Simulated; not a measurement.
Computed with an electronic-structure code on PBE0-D4/def2-TZVP structures; ΔE is electronic, products minus reactants. CBS: MP2 limit from def2 TZ/QZ plus the TZ coupled-cluster correction, frozen cores. This one scheme is used for every species. DFT in def2-TZVPP. B3LYP here is the variant with VWN-RPA as its local correlation; programs differ in this. One conformer a species, not always the lowest.

Reaction (hydrogenolysis of the Si–Si bond): `C[Si@H](N)[Si@@H](N)F` + H₂ → `N[SiH2]F` + `C[SiH2]N`

(1) Is it downhill or uphill in electronic energy at CCSD(T)/CBS, and by how much? (Best estimate.)

(2) What do these levels give: PBE0-D4, B3LYP-D4, ωB97M-V, PBE, r2SCAN, PBE0, HF/def2-TZVPP, SCS-MP2/def2-TZVPP, CCSD(T)/def2-TZVPP, SCS-MP2/def2-QZVPP, HF/CBS(def2), MP2/CBS(def2)? (An estimate is asked.)

Largest T1 diagnostic among the species: 0.011.

Results:

(1) The program gave: Downhill: ΔE = -32.6 kJ/mol.

(2) Computed: PBE0-D4 -21.7, B3LYP-D4 -27.6, ωB97M-V -35.1, PBE -24.1, r2SCAN -28.7, PBE0 -31.8, HF/def2-TZVPP -70.3, SCS-MP2/def2-TZVPP -42.7, CCSD(T)/def2-TZVPP -35.1, SCS-MP2/def2-QZVPP -41.7, HF/CBS(def2) -71.7, MP2/CBS(def2) -32.8 kJ/mol.

From PBE to PBE0 (25 % exact exchange), in def2-TZVPP and without D4, ΔE moves by −7.7 kJ/mol. The D4 term adds +17.4 kJ/mol with B3LYP and +10.1 kJ/mol with PBE0; it sums over pairs of atoms, weighted by their polarisabilities, and B3LYP, whose exchange is more repulsive, gets the larger term. In def2-TZVPP, CCSD(T) changes the Hartree–Fock value by +35.2 kJ/mol (the triples alone add +6.4 kJ/mol) and MP2 changes it by +35.0 kJ/mol.

Wall-clock times of runs on species here (2 to 10 atoms): CCSD(T)/def2-QZVPP single point, 0.15 s; PBE0-D4/def2-TZVP vibrational analysis (3 runs), 0.15 to 96 s each. They ran on 2 threads (processor not recorded). The program was a development build.
